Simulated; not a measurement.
**Telling isomers of AlBFHSe apart by their spectra**

These gas-phase data were calculated for one isomer of AlBFHSe at PBE0-D3(BJ)/def2-SVP (harmonic, unscaled wavenumbers; equilibrium rotational constants with average atomic masses):

```
rotational constants            : 20.7, 0.9487, 0.9071 GHz
all wavenumbers above 1500 cm⁻¹ : 1993
```

Candidates:

(1) `FB[Se][Al]`, a singlet
(2) `[F][AlH][B]=[Se]`, a singlet
(3) `[F][Al]1[BH][Se]1`, a singlet

Assign the data to one candidate and say why.

Candidate (2). No mode falls between 2350 and 2900 cm⁻¹, where the B–H stretch of (1), (3) would stand.

The same quantities for all candidates:

```
     rotational constants (GHz)  wavenumbers above 1500 cm⁻¹  E above the lowest, PBE0-D3(BJ)/def2-SVP (kcal/mol)
(1)         4.394, 3.381, 1.911                         2663                                                  0.0
(2)        20.7, 0.9487, 0.9071                         1994                                                 14.0
(3)         10.95, 1.938, 1.646                         2698                                                  9.6
```

Harmonic stretches to hydrogen usually lie a few per cent above observed fundamentals. Each candidate is one conformer. Programs: an electronic-structure code.

Time and hardware: 6 timed runs behind this (inputs of 5 atoms) took 13 to 68 s of wall time each (median 50 s), on one thread of Arm Neoverse V2. Launch command: `dft run input.yaml --threads 1 --pin off --max-ram 2610MiB --events-out events.jsonl --progress --plain --runs-dir runs`. The hosts were shared with other jobs. The program was a development build.
